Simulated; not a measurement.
`CO[SiH2][GeH3]` + `O[Si](F)(Cl)Cl` → `F[Si](Cl)(Cl)[O][GeH3]` + `CO[SiH3]`  (cleavage of the Ge–Si bond)

Gas-phase electronic energies from the program, PBE0-D4/def2-TZVP geometries. CCSD(T)/CBS adds triple-zeta CCSD(T) − MP2 to the extrapolated MP2 energy (def2 sets, frozen cores). Functionals use def2-TZVPP. For Ge outer-core shells are correlated without core-valence functions, which leaves a few kJ/mol of doubt a bond. Scalar relativity is left out up to krypton. Each species was taken in one conformer, which may not be the lowest.

**Question.** Is it downhill or uphill in electronic energy at CCSD(T)/CBS, and by how much? (Best estimate.)

**Answer.** The program gave: Downhill: ΔE = -32.6 kJ/mol.

**Question.** What do these levels give: r2SCAN-D4, B97M-V, r2SCANh-D4, ωB97X-V, ωB97M-V, PBE0, r2SCANh, RPA@PBE/def2-TZVPP, CCSD(T)/def2-TZVPP, HF/def2-QZVPP, HF/CBS(def2), CCSD/CBS(def2)? (Estimate.)

**Answer.** The calculation gave: r2SCAN-D4 -25.9, B97M-V -32.7, r2SCANh-D4 -26.7, ωB97X-V -35.8, ωB97M-V -33.6, PBE0 -18.3, r2SCANh -26.2, RPA@PBE/def2-TZVPP -42.0, CCSD(T)/def2-TZVPP -36.9, HF/def2-QZVPP -63.6, HF/CBS(def2) -63.9, CCSD/CBS(def2) -34.8 kJ/mol.

Largest T1 diagnostic among the species: 0.012.

At CCSD(T), def2-SVP lies −12.4 kJ/mol from the extrapolated value and def2-TZVPP −4.3 kJ/mol. In def2-TZVPP, CCSD(T) changes the Hartree–Fock value by +24.2 kJ/mol (the triples alone add +2.1 kJ/mol) and MP2 changes it by +20.0 kJ/mol. Leaving LDA and LC-ωPBE aside and taking each functional with its dispersion term where it has one, the values, not all of them listed here, spread over 30.5 kJ/mol, from BHLYP-D4 to PBE-D4. LDA lies +5.2 kJ/mol from PBE without D4.

Wall times of runs on species here (6 to 12 atoms): PBE-D4/def2-TZVPP single point (4 runs), 2.4 to 3.1 s each on 2 to 4 threads, plus one NVIDIA H100 GPU for one of the runs; PBE0-D4/def2-TZVP vibrational analysis (4 runs), 34 s to 2.8 min each on 2 to 4 threads, plus one NVIDIA H100 GPU for one of the runs. The processor was Arm Neoverse V1 (where recorded). Some hosts and some GPUs were shared with other jobs. The program was a development build.
